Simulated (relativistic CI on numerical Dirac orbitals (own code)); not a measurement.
# What each ingredient does to the levels of Cf87+

Base calculation: Dirac-Coulomb-Breit CI, separate exchange-only KLI orbitals for each configuration, QED by a radiative potential, unscaled Slater integrals.

Configurations in the expansion (outside the closed core [Ne]): 3s, 3p, 3d, 4s, 4p, 4d, 4f, 5s, 5p, 5d, 5f, 5g, 6s, 6p, 6d. Levels of other configurations are missing.

Variants: (1) one mean potential for all configurations. Shifts of the energy above 3s ²S1/2, in eV, for the lowest level and the first level of each name with at least 55 % of one term (blank where a level changes its place among those of its configuration and J or its character, or is not in the variant):

| Level | Base | Δ(1) |
| --- | --- | --- |
| 3s ²S1/2 | 0.0 | 0.0 |
| 3p ²P°1/2 | 255.2 | +0.3 |
| 3p ²P°3/2 | 1744.4 | +0.3 |
| 3d ²D3/2 | 2008.7 | -0.2 |
| 3d ²D5/2 | 2315.1 | -0.2 |
| 4s ²S1/2 | 6594.7 | -0.7 |
| 4p ²P°1/2 | 6698.4 | -0.5 |
| 4p ²P°3/2 | 7307.5 | -0.6 |
| 4d ²D3/2 | 7407.4 | -0.8 |
| 4d ²D5/2 | 7539.8 | -0.8 |
| 4f ²F°5/2 | 7588.2 | -1.1 |
| 4f ²F°7/2 | 7646.8 | -1.1 |
| 5s ²S1/2 | 9498.6 | -0.9 |
| 5p ²P°1/2 | 9550.1 | -0.8 |
| 5p ²P°3/2 | 9855.2 | -0.8 |
| 5d ²D3/2 | 9903.9 | -0.9 |
| 5d ²D5/2 | 9972.1 | -0.9 |
| 5f ²F°5/2 | 9996.3 | -1.1 |
| 5f ²F°7/2 | 10026.5 | -1.1 |
| 5g ²G7/2 | 10029.7 | -1.1 |
| 5g ²G9/2 | 10047.4 | -1.1 |
| 6s ²S1/2 | 11024.1 | -0.9 |

At this charge energies of transitions that change n are usually good to better than 1 %, and those within a shell (Δn = 0) to a few per cent.

Ionisation energy from the two ground configurations alone: base 14279.4 eV. The NIST ASD value (theoretical) is 14280 eV.

Cost: of two timed runs behind this, the shorter took 0.47 s of wall time and the longer 0.63 s, on one thread (processor not recorded).
